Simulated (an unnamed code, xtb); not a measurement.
System: C$_{2}$H$_{6}$ClSi, net charge 0, doublet state. It need not be the lowest isomer of its formula. SMILES: C[Si](Cl)C

Atoms: C1, Si2, C3, Cl4, H5, H6, H7, H8, H9, H10. Bonds: C1-Si2, C1-H5, C1-H6, C1-H7, Si2-C3, Si2-Cl4, C3-H8, C3-H9, C3-H10.

Optimised bond lengths (Å) and angles (degrees) at several levels: GFN-FF with xtb; GFN1-xTB with xtb; GFN2-xTB with xtb; B3LYP-D3(BJ)/def2-TZVP with the unnamed code.

| coordinate | GFN-FF | GFN1-xTB | GFN2-xTB | B3LYP-D3(BJ)/def2-TZVP |
|---|---|---|---|---|
| C1-Si2 | 1.863 | 1.938 | 1.906 | [?] |
| C1-H5 | 1.086 | 1.097 | 1.089 | [?] |
| C1-H6 | 1.086 | 1.093 | 1.086 | [?] |
| C1-H7 | 1.087 | 1.093 | 1.085 | [?] |
| Si2-C3 | 1.863 | 1.938 | 1.906 | [?] |
| Si2-Cl4 | 2.086 | 2.036 | 2.058 | [?] |
| Si2-C1-H5 | 110.3 | 110.8 | 110.3 | [?] |
| Si2-C1-H6 | 109.7 | 112.3 | 111.6 | [?] |

Complete the blanks.


- C1-Si2, B3LYP-D3(BJ)/def2-TZVP: 1.877
- C1-H5, B3LYP-D3(BJ)/def2-TZVP: 1.094
- C1-H6, B3LYP-D3(BJ)/def2-TZVP: 1.090
- C1-H7, B3LYP-D3(BJ)/def2-TZVP: 1.092
- Si2-C3, B3LYP-D3(BJ)/def2-TZVP: 1.877
- Si2-Cl4, B3LYP-D3(BJ)/def2-TZVP: 2.090
- Si2-C1-H5, B3LYP-D3(BJ)/def2-TZVP: 109.9
- Si2-C1-H6, B3LYP-D3(BJ)/def2-TZVP: 111.2
